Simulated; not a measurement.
A set of 12 reactions (ligand exchange), with CCSD(T)/CBS values in kJ/mol:

| reaction | ΔE |
| --- | --- |
| `[AlH2]/[CH]=C1/C[SiH2]1` + `N[Si]1(Cl)CO1` → `[AlH2][NH][Si]1(Cl)CO1` + `C=C1C[SiH2]1` | -93.7 |
| `[SiH3][SbH][Cl]` + `N[SiH](O)S` → `N[SiH](O)S[SiH3]` + `[Cl][SbH2]` | -27.6 |
| `O[SiH2]P[SiH3]` + `N[Si](O)(O)O` → `O[SiH2]N[Si](O)(O)O` + `[SiH3]P` | -51.1 |
| `CB[NH][AlH2]` + `CCO` → `CC[O][AlH2]` + `CBN` | -61.0 |
| `OC(F)=C=N[SiH3]` + `BCO` → `BCO[SiH3]` + `N=C=C(O)F` | -36.2 |
| `O[SiH2]S[SiH3]` + `[NH2][Sc]([OH])[O][SiH3]` → `[NH2][Sc]([O][SiH3])[O][SiH3]` + `O[SiH2]S` | -51.0 |
| `C=C(S)[SiH2]Cl` + `FCS` → `FCS[SiH2]Cl` + `C=CS` | -51.7 |
| `[NH2][Mg][OH]` + HBr → `[OH][Mg][Br]` + NH₃ | -155.1 |
| `CC(O)[O][AlH2]` + `[SiH3]S` → `[AlH2][S][SiH3]` + `CC(O)O` | 6.6 |
| `N#C[SiH2]Cl` + `CNC(C)C` → `CC(C)N(C)[SiH2]Cl` + `C#N` | -35.8 |
| `[SiH3][NH][GeH3]` + `BCO` → `BCO[SiH3]` + `[NH2][GeH3]` | -29.2 |
| `F[Si@H]1[GaH][C@@H]1[SiH3]` + `[OH][Mg][Cl]` → `[SiH3][O][Mg][Cl]` + `F[SiH]1[CH2][GaH]1` | -92.4 |

Computed with an electronic-structure code on PBE0-D4/def2-TZVP structures; ΔE is electronic, products minus reactants. CBS: MP2 limit from def2 TZ/QZ plus the TZ coupled-cluster correction, frozen cores. This one scheme is used for every species. Functionals use def2-TZVPP. B3LYP here is the variant with VWN-RPA as its local correlation; programs differ in this. def2 core potentials past Kr. For Br, Ga, Ge, Mg, Sb, Sc outer-core shells are correlated without core-valence functions, which leaves a few kJ/mol of doubt a bond. Scalar relativity is left out up to krypton. Each species was taken in one conformer, which may not be the lowest. Close contacts that the SMILES don't draw, and that count in the energies: H···Al 1.95 Å in `CB[NH][AlH2]`; O···B 1.68 Å in `BCO`.

(1) Give the mean, mean absolute and largest difference (level minus CCSD(T)/CBS, kJ/mol) for: PBE-D4, r2SCAN-D4, PBE0-D4, ωB97X-V, ωB97M-V, PBE, B3LYP, HF/def2-TZVPP, MP2/def2-TZVPP, SCS-MP2/def2-TZVPP, CCSD/def2-TZVPP, MP2/def2-QZVPP, MP2/CBS(def2), CCSD/CBS(def2). (An estimate is asked.)

The largest T1 diagnostic in the set is 0.015, for `[NH2][Sc]([OH])[O][SiH3]` (customary mark 0.02).

CCSD(T)/CBS is a level of theory with its own doubt, and the functionals carry their triple-zeta basis error, so these figures describe this set and don't rank the functionals.

## Answers

(1) The calculation gave: 
| level | mean | mean absolute | largest |
| --- | --- | --- | --- |
| PBE-D4 | 6.8 | 8.1 | 15.6 |
| r2SCAN-D4 | 1.1 | 2.8 | 4.7 |
| PBE0-D4 | 3.4 | 5.8 | 11.4 |
| ωB97X-V | -0.5 | 2.0 | -3.8 |
| ωB97M-V | 0.0 | 1.9 | -4.8 |
| PBE | 6.9 | 8.3 | 14.8 |
| B3LYP | -1.4 | 6.3 | 15.5 |
| HF/def2-TZVPP | -13.7 | 17.5 | -37.6 |
| MP2/def2-TZVPP | 1.0 | 3.3 | 9.5 |
| SCS-MP2/def2-TZVPP | -1.2 | 3.9 | -6.3 |
| CCSD/def2-TZVPP | -1.9 | 3.7 | -6.4 |
| MP2/def2-QZVPP | 0.7 | 2.2 | 7.8 |
| MP2/CBS(def2) | 0.9 | 2.5 | 7.3 |
| CCSD/CBS(def2) | -2.0 | 2.7 | -6.4 |

Wall times of runs on species here (2 to 19 atoms): PBE-D4/def2-TZVPP single point (46 runs), 0.35 to 9.5 s each on 2 to 4 threads, plus one NVIDIA H100 GPU for 4 of the runs; B97M-V/def2-TZVPP single point (37 runs), 0.85 to 18 s each on 2 to 4 threads, plus one NVIDIA H100 GPU for 3 of the runs; MP2/def2-QZVPP single point (39 runs), 2.5 to 39 s each on 2 to 4 threads, plus one NVIDIA H100 GPU for 4 of the runs; PBE0-D4/def2-TZVP vibrational analysis (36 runs), 3.5 s to 4.4 min each on 2 to 4 threads, plus one NVIDIA H100 GPU for 2 of the runs. They ran on various AMD EPYC, Arm Neoverse and Intel Xeon processors (where recorded). Some hosts and some GPUs were shared, so the times are rough. The program was a development build.
